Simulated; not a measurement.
Spin polarisation of the 6d7 shell in Mt. Start: [Rn] 5f14 6d(up 3.5, down 3.5) 7s2; electrons of 6d are moved from spin down to spin up, other shells keep equal spins. Calculated with a radial shooting solver on a logarithmic mesh with Libxc functionals: non-relativistic Kohn-Sham, BLYP, spin-polarised, spherical densities, point nucleus.

| moment (Bohr magnetons) | E - E(0) (eV) | e(6d up) (eV) | e(6d down) (eV) | 7s down minus up (eV) |
|---|---|---|---|---|
| 0 | 0.000 | -9.120 | -9.120 | 0.000 |
| 0.75 | -0.071 | -9.303 | -8.926 | 0.115 |
| 1.5 | -0.282 | -9.474 | -8.722 | 0.229 |
| 2.25 | -0.634 | -9.632 | -8.509 | 0.342 |
| 3 | -1.124 | -9.776 | -8.289 | 0.451 |

At moment 3 the spin-polarisation energy is -1.124 eV and the 6d exchange splitting 1.487 eV, that is 0.496 eV per Bohr magneton; E = -I m^2/4 would give I = 0.499 eV.

Run times: 5 timed runs behind this needed 0.26 to 0.27 s of wall time each (median 0.27 s), on one thread (processor not recorded).
